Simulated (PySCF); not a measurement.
H2F3NSi (SMILES N[Si](F)(F)F), singlet, at a GFN2-xTB geometry; PBE0/6-31G, TDA (PySCF).

Starting point, a job that works:

PySCF was given this input:
```python
from pyscf import gto, scf, dft, tdscf

mol = gto.M(
    atom='''
N     1.667666   -0.283865   -0.127330
Si    0.007504   -0.002494    0.005089
F    -0.794201   -0.986292   -0.937160
F    -0.332927    1.485326   -0.405909
F    -0.669203   -0.182628    1.430723
H     2.044462   -1.214791   -0.156781
H     2.343796    0.389115    0.187964
''',
    basis='6-31g',
    charge=0,
    spin=0,
    verbose=4,
)

mf = dft.RKS(mol)
mf.xc = 'pbe0'
mf.kernel()
td = mf.TDA()
td.nstates = 5
td.kernel()
td.analyze()
```

It converges to -644.53895 Eh.

Edit:
```diff
 mf.kernel()
-td = mf.TDA()
+td = mf.TDDFT_TDA()
 td.nstates = 5
```

**Question.** What does the program do after this edit?

**Answer.** The class name is misspelt. The run stops with an error: `AttributeError: 'RKS' object has no attribute 'TDDFT_TDA'`.

Edit:
```diff
 td.nstates = 5
+td.max_cycle = 1
 td.kernel()
```

**Question.** What happens when this is run?

**Answer.** td.max_cycle is too small. The run doesn't converge: `TD-SCF states [0, 1, 2, 3, 4] not converged.`.

Edit:
```diff
 td.nstates = 5
+td.analyze()
 td.kernel()
-td.analyze()
```

**Question.** What happens when this is run?

**Answer.** td.analyze() was called ahead of td.kernel(). The run stops with an error: `TypeError: unsupported operand type(s) for *: 'NoneType' and 'float'`.
